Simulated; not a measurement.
Gas-phase electronic energies from the program, PBE0-D4/def2-TZVP geometries. CCSD(T)/CBS adds triple-zeta CCSD(T) − MP2 to the extrapolated MP2 energy (def2 sets, frozen cores). This one scheme is used for every species. DFT in def2-TZVPP. For Ga outer-core shells are correlated without core-valence functions, which leaves a few kJ/mol of doubt a bond. Scalar relativity is left out up to krypton. Each species was taken in one conformer, which may not be the lowest. Close contacts that the SMILES don't draw, and that count in the energies: H···Ga 2.03 Å in `[SiH3]CC[SiH2][SiH2][GaH2]`.

Reaction (hydrogenolysis of the Si–Si bond): `[SiH3]CC[SiH2][SiH2][GaH2]` + H₂ → `[SiH3]CC[SiH3]` + `[SiH3][GaH2]`

```tsv
level	ΔE (kJ/mol)
PBE-D4	32.5
HF/CBS(def2)	-64.5
```

Question: What does CCSD(T)/CBS give? (Best estimate.)

Answer: Computed: +14.4 kJ/mol. The listed levels differ from it by 18.1, -78.9 kJ/mol.

Largest T1 diagnostic among the species: 0.013.

The D4 term adds +35.9 kJ/mol with B3LYP and +20.2 kJ/mol with PBE0; it sums over pairs of atoms, weighted by their polarisabilities, and B3LYP, whose exchange is more repulsive, gets the larger term. From PBE to PBE0 (25 % exact exchange), in def2-TZVPP and without D4, ΔE moves by −5.4 kJ/mol.

B3LYP here is the variant with VWN-RPA as its local correlation; programs differ in this.

CCSD(T)/CBS has its own doubt, a few kJ/mol and more with outer-core shells, so smaller differences from it don't rank the levels.

Wall-clock times of runs on species here (2 to 19 atoms): PBE-D4/def2-TZVPP single point (4 runs), 0.1 to 2.6 s each on 2 to 4 threads, plus one NVIDIA H100 GPU for one of the runs; PBE0-D4/def2-TZVP vibrational analysis (2 runs), 0.15 to 41 s each on 2 threads. They ran on AMD EPYC 7B13 or AMD EPYC 7R13 (where recorded). Some hosts and some GPUs were shared, so the times are rough. The program was a development build.
